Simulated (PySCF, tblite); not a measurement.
Rigid-rotor lines calculated for a species of formula C7H5FOS (commonest isotopes; PBE0/pcSseg-1 in PySCF (dipole) on a GFN2-xTB geometry, gas phase), labelled J(Ka,Kc):

| transition | MHz |
| --- | --- |
| 2(0,2) ← 1(0,1) | 3392.3 |
| 2(1,1) ← 1(1,0) | 3950.4 |
| 1(0,1) ← 0(0,0) | 1766.9 |
| 2(1,2) ← 1(1,1) | 3117.0 |
| 1(1,1) ← 0(0,0) | 2443.8 |

Q: Find the rotational constants.

A: 1(0,1) ← 0(0,0) is B + C, 2(1,1) ← 1(1,0) is 3B + C and 2(1,2) ← 1(1,1) is B + 3C, so B − C is half the difference of the last two, 416.7 MHz. 1(1,1) ← 0(0,0) is A + C. A = 1768.7, B = 1091.8, C = 675.1 MHz.

Q: What moments of inertia, asymmetry and inertial defect follow?

A: I = 505379 MHz·u·Å² over each constant: Ia = 285.74, Ib = 462.89, Ic = 748.63 u·Å²; κ = (2B − A − C)/(A − C) = -0.238 (asymmetric top); Δ = Ic − Ia − Ib = 0.00 u·Å².

Q: Which dipole components do these lines need?

A: μa and μb (a-type: ΔKa even, ΔKc odd; b-type: both odd). The calculation gives |μa| = 3.87 D, |μb| = 3.04 D, |μc| = 0.00 D.

Q: Predict further lines from these constants: 4(2,2) ← 4(2,3); 4(1,3) ← 3(2,2); 3(2,1) ← 3(2,2); 3(3,0) ← 3(2,1); 4(1,4) ← 3(1,3); 4(3,2) ← 4(2,3); 3(1,2) ← 2(1,1).

A: 
```
     transition   MHz  type  branch
3(2,1) ← 3(2,2)   625     a       Q
4(2,2) ← 4(2,3)  1551     a       Q
3(3,0) ← 3(2,1)  3911     b       Q
4(3,2) ← 4(2,3)  4829     b       Q
3(1,2) ← 2(1,1)  5816     a       R
4(1,3) ← 3(2,2)  5998     b       R
4(1,4) ← 3(1,3)  6022     a       R
```

Q: Which structure gave them?

A: `Fc1c(sccc1=O)C=C`, point group Cs. Three constants can't fix a structure by themselves; this is the one that was computed:
```xyz
15
C7H5FOS angstrom
C     -2.792   -0.970    0.220
C     -1.993   -0.010   -0.233
C     -0.550    0.009   -0.072
S      0.173   -1.331    0.780
C      1.849   -0.940    0.758
C      2.397    0.147    0.201
C      1.666    1.203   -0.490
O      2.220    2.173   -0.979
C      0.212    1.023   -0.561
F     -0.431    2.018   -1.207
H     -3.855   -0.927    0.069
H     -2.412   -1.826    0.753
H     -2.399    0.839   -0.766
H      2.443   -1.690    1.257
H      3.467    0.290    0.248
```

The values belong to one conformer (point group Cs) with, in the numbering `[CH2:1]=[CH:2][c:3]1[s:4][cH:5][cH:6][c:7](=[O:8])[c:9]1[F:10]`, C1–C2–C3–S4 0°. Its GFN2-xTB frequencies are all real (lowest 64 cm⁻¹). Zero-point vibration and centrifugal distortion are left out.

Run time: one of the runs behind this, the PBE0/pcSseg-1 NMR shielding run (15 atoms in its input), needed 96 s of wall time on one thread (processor not recorded).
